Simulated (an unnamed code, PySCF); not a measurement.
Molecule: CHO (charge 0, doublet). 
Coordinates optimised at B3LYP-D3(BJ)/def2-TZVP (unnamed code):
SMILES: [CH][O]
```xyz
3

C     -0.0532    -0.0464    -0.5816
O     -0.0624     0.0024     0.5892
H      0.8184     0.2590    -1.2239
```
Charge 0, spin multiplicity 2.

Total electronic energies in hartree. Correlated levels leave the core frozen unless marked. Open shells are spin-unrestricted. Spin-orbit coupling is left out. No relativistic terms. Basis-set limits of correlation are two-point, X^-3; Hartree-Fock from the larger set. [CCSD(T)-MP2]/basis is that difference in the basis named.

| level | program | energy (Eh) |
|---|---|---|
| HF/def2-SVP | unnamed code | -113.15916 |
| HF/def2-SVPD | unnamed code | -113.16717 |
| PBE-D4/def2-TZVPD | unnamed code + dftd4 | -113.77666 |
| B97M-V/def2-TZVPD | unnamed code | -113.87546 |
| r2SCAN0-D4/def2-TZVPD | unnamed code + dftd4 | -113.82218 |
| PW6B95-D4/def2-TZVPD | PySCF + dftd4 | -114.03293 |
| B2PLYP-D3(BJ)/def2-TZVPD | unnamed code + dftd3 | -113.82293 |
| B2PLYP/def2-TZVPD | unnamed code | -113.82241 |
| MP2/def2-TZVPP | unnamed code | -113.66375 |
| MP2/CBS(def2-TZVPP,def2-QZVPP) | unnamed code | -113.7162 |
| RI-MP2/def2-QZVPPD | unnamed code | -113.69663 |
| CCSD/6-31G | unnamed code | -113.39636 |
| CCSD/def2-SVP | unnamed code | -113.46463 |
| CCSD/def2-TZVPP | unnamed code | -113.67116 |
| CCSD/CBS(def2-TZVPPD,def2-QZVPPD) | unnamed code | -113.7164 |
| CCSD(T)/6-31G* | unnamed code | -113.55253 |
| CCSD(T)/cc-pVDZ | PySCF | -113.57564 |
| CCSD(T)/def2-SVP | unnamed code | -113.47496 |
| CCSD(T)/cc-pVTZ | unnamed code | -113.68392 |
| CCSD(T)/cc-pwCVTZ | unnamed code | -113.69161 |
| CCSD(T)/cc-pVQZ | unnamed code | -113.71777 |
| RI-MP2/CBS(def2-TZVPP,def2-QZVPP)+[CCSD(T)-MP2]/def2-SVP | unnamed code | -113.7375 |
| CCSD(T)/CBS(aug-cc-pVTZ,aug-cc-pVQZ) | unnamed code | -113.7364 |

Totals of different functionals don't rank their quality; only differences between species are comparable.
